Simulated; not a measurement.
Rn13+, 73 electrons, occupied as [Xe] 4f14 5d5 (the NIST ground configuration).

All-electron calculation, Dirac Kohn-Sham, PBE, spin-unpolarised, spherical densities, point nucleus; open shells are shared between the two j in proportion to 2j + 1. Program: a radial shooting solver on a logarithmic mesh with Libxc functionals.

Energy parts (hartree):
total: -23569.5216
kinetic: 27988.7759
electron-nucleus: -59476.7292
Hartree: 8334.1688
exchange-correlation: -415.7371

Orbitals (lengths in bohr, moments of r in powers of bohr; <r^-3> diverges for s and p1/2; r(max) is where P^2 peaks; r(90%) holds 90 % of the orbital's charge):
orbital  occ.  eigenvalue (hartree)  <1/r>  r(90%)    r(max)  <r^-3>  small-component weight
1s1/2       2             -3626.964  109.5  0.0277  0.009113       -                1.09e-01
2s1/2       2             -666.9409  27.30  0.0984   0.05362       -                2.54e-02
2p1/2       2             -641.8450  27.21  0.0857   0.03889       -                2.55e-02
2p3/2       4             -540.7118  21.08  0.0982   0.04708   27710                2.21e-02
3s1/2       2             -170.0296  9.986   0.239    0.1510       -                8.62e-03
3p1/2       2             -158.6892  9.886   0.231    0.1403       -                8.56e-03
3p3/2       4             -135.8027  8.276   0.255    0.1567    6678                7.57e-03
3d3/2       4             -117.4809  8.178   0.229    0.1212    1179                7.46e-03
3d5/2       6             -112.6897  7.832   0.236    0.1256   941.3                7.20e-03
4s1/2       2             -46.99760  4.263   0.510    0.3377       -                3.04e-03
4p1/2       2             -42.00274  4.151   0.516    0.3345       -                2.94e-03
4p3/2       4             -36.23335  3.597   0.565    0.3671    1696                2.56e-03
4d3/2       4             -28.17229  3.410   0.581    0.3565   276.2                2.36e-03
4d5/2       6             -27.09484  3.289   0.596    0.3661   215.1                2.26e-03
4f5/2       6             -16.56554  2.993   0.627    0.3177   50.30                1.92e-03
4f7/2       8             -16.30292  2.948   0.636    0.3220   47.48                1.88e-03
5s1/2       2             -15.52707  1.875    1.06    0.7130       -                9.39e-04
5p1/2       2             -13.65952  1.772    1.11    0.7380       -                8.61e-04
5p3/2       4             -12.33139  1.584    1.21    0.8051   394.3                7.53e-04
5d3/2       2              -9.51836  1.399    1.35    0.8761   55.14                6.12e-04
5d5/2       3              -9.30476  1.363    1.38    0.8969   43.15                5.91e-04

The highest occupied level is 5d5/2 at -253.20 eV. For comparison, the ionisation energy in NIST's Atomic Spectra Database is 264 eV (theoretical). In exact Kohn-Sham theory the highest level is minus the ionisation energy, but local and semilocal functionals leave it too shallow, through self-interaction and a potential that decays too fast; potentials with the right tail come closer.

Beside tabulated values, note that spin-unpolarised runs miss the spin-polarisation part of the exchange energy of open shells.

The run behind this took 0.23 s (wall time) on one thread (processor not recorded).
